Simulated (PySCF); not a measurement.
# Levels of Md⁹⁰⁺ from EOM-EA-GCCSD

Reference: closed-shell Md⁹¹⁺, [Ne]; one electron is added. Calculated with PySCF 2.14, two-component X2C-1e with screened spin-orbit coupling, an uncontracted even-tempered set (16 s from 23 bohr⁻², ratio 2.6; 14 p from 30 bohr⁻², ratio 2.6; 6 d from 31 bohr⁻², ratio 2.8; 3 f from 630 bohr⁻², ratio 2.8); frozen 1s2; the 48 highest virtual spinors dropped; of the others 52 kept and the rest restored at second order. No Breit or QED terms. Binding energies in eV.

| level | Koopmans | second order | EOM-CCSD |
| --- | --- | --- | --- |
| 3s1/2 | 15455.4 | 15456.5 | 15456.5 |
| 3p1/2 | 15185.5 | 15186.9 | 15186.9 |
| 3p3/2 | 13435.0 | 13436.0 | 13436.0 |
| 3d3/2 | 13152.0 | 13152.9 | 13152.9 |
| 3d5/2 | 12799.6 | 12800.3 | 12800.3 |

Electric-dipole lines between these computed levels:

```
lower  upper  ΔE (eV)  vacuum wavelength (nm)
3s1/2  3p1/2   269.64                   4.598
3s1/2  3p3/2   2020.5                  0.6136
3p1/2  3d3/2   2034.0                  0.6096
3p3/2  3d3/2   283.08                   4.380
3p3/2  3d5/2   635.64                   1.951
```

For comparison, the ionisation energy of Md⁹⁰⁺ is 15400 ± 300 eV (theoretical estimate listed by NIST; NIST Atomic Spectra Database, ionization energies).

Only part of the computed levels is shown.
